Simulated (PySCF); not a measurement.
H2Ga, charge +3, singlet, at a GFN2-xTB geometry of the parent state (such geometries of metal compounds can be far from the true shape) (a state made from the parent by changing its charge).

PySCF was given this input:
```python
from pyscf import gto, scf, dft

mol = gto.Mole()
mol.atom = '''
    Ga    0.000000    0.000000    0.000000
    H    -0.000000   -0.000000   -1.563554
    H     0.000000    0.000000    1.563554
'''
mol.basis = 'def2-tzvp'
mol.charge = 3
mol.spin = 0
mol.verbose = 4
mol.build()

mf = dft.RKS(mol)
mf.xc = 'b3lyp'
mf.kernel()
```

What does this run give for the Mulliken (on the basis functions themselves) charges in atom order, nuclear repulsion energy?


| Quantity | Value |
|---|---|
| Mulliken (on the basis functions themselves) charges in atom order | Ga1 1.66, H2 0.67, H3 0.67 |
| nuclear repulsion energy | 21.1528 Eh |
